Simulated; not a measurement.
The gradient vanishes at this geometry of PbH3 (point group C2v).

```xyz
4

Pb    -0.4363     0.0000     0.0000
H     -0.4776     0.0000     2.0048
H     -0.4776     0.0000    -2.0048
H      1.3917     0.0000     0.0000
```
Charge 0, spin multiplicity 2.

Q: Minimum or saddle, according to frozen-core CCSD(T)/def2-TZVP with def2 ECPs, unrestricted?

A: First-order saddle, 1101i cm⁻¹. Modes (cm⁻¹): 1101i, 399, 613, 674, 1213, 1670. The lowest imaginary mode moves mainly H2, H3. Stepping along it and relaxing lowers the energy by 33.0 kcal/mol: the bonds are kept, in a shape that is pyramidal, angles summing to 327° (that point against this one: H–Pb 1.77 against 1.83/2.01 Å; sorted bond angles differing by up to 69°, perhaps another electronic state), and the point group is then C3v (minimum). At the final point <S²> of the reference = 0.76. Frozen orbitals beyond the core potentials: 4. Spin–orbit coupling is left out, which matters for heavy atoms.
